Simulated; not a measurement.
Reactions of CH₇OPSi, SMILES `C[SiH](O)P`.

Program: an electronic-structure code. Geometries: PBE0-D4/def2-TZVP. ΔE: electronic, gas phase. CBS: MP2 limit from def2 TZ/QZ plus the TZ coupled-cluster correction, frozen cores. This one scheme is used for every species, atoms too. Functionals use def2-TZVPP. No spin–orbit coupling; open shells (•) take unrestricted orbitals. Spin–orbit coupling would lower the free atoms: a little for C, O, Si. Scalar relativity is left out up to krypton. One conformer a species, not always the lowest.

```
                                                 reaction  ωB97M-V (kJ/mol)  PBE-D4 (kJ/mol)  CCSD/CBS(def2) (kJ/mol)  ωB97X-V (kJ/mol)  CCSD(T)/CBS(def2) (kJ/mol)
                 `C[SiH](O)P` → C• + 7 H• + O• + P• + Si•              3794             3798                     3733              3801                        3779
                  `C[SiH](O)P` + H₂S → `O[SiH](P)S` + CH₄               -69              -75                      -69               -70                         -71
                 `C[SiH](O)P` + HCl → `C[SiH](O)Cl` + PH₃               -98              -83                      -96               -96                         -93
                  `C[SiH](O)P` + H–F → `C[SiH](F)P` + H₂O               -45              -42                      -45               -45                         -44
                  `C[SiH](O)P` + H₂O → `C[SiH](O)O` + PH₃               -99              -78                      -96               -97                         -92
`C[SiH](O)P` + `O[SiH](O)O` → `C[SiH](O)O[SiH](O)O` + PH₃              -122              -98                     -122              -119                        -119
            `C[SiH](O)P` + SiH₄ → `O[SiH]([SiH3])P` + CH₄                 7              -11                        3                 2                           2
  `C[SiH](O)P` + `[NH2][ZnH]` → `P[NH][ZnH]` + `C[SiH2]O`                36               50                       35                36                          39
               `C[SiH](O)P` + `OCS` → `OCSP` + `C[SiH2]O`                 5                5                        7                 7                           6
```

Largest T1 diagnostic: 0.016, for `[NH2][ZnH]`.

Wall times of runs on species here (2 to 15 atoms): PBE-D4/def2-TZVPP single point (20 runs), 0.2 to 6 s each on 2 to 4 threads, plus one NVIDIA H100 GPU for one of the runs; B97M-V/def2-TZVPP single point (17 runs), 0.45 to 19 s each on 2 threads; PBE0-D4/def2-TZVP relaxation (20 runs), 0.6 to 86 s each on 2 to 4 threads, plus one NVIDIA H100 GPU for one of the runs; PBE0-D4/def2-TZVP vibrational analysis (17 runs), 0.8 s to 4.5 min each on 2 threads. They ran on various AMD EPYC, Arm Neoverse and Intel Xeon processors (where recorded). Some hosts and some GPUs were shared with other jobs. The program was a development build.
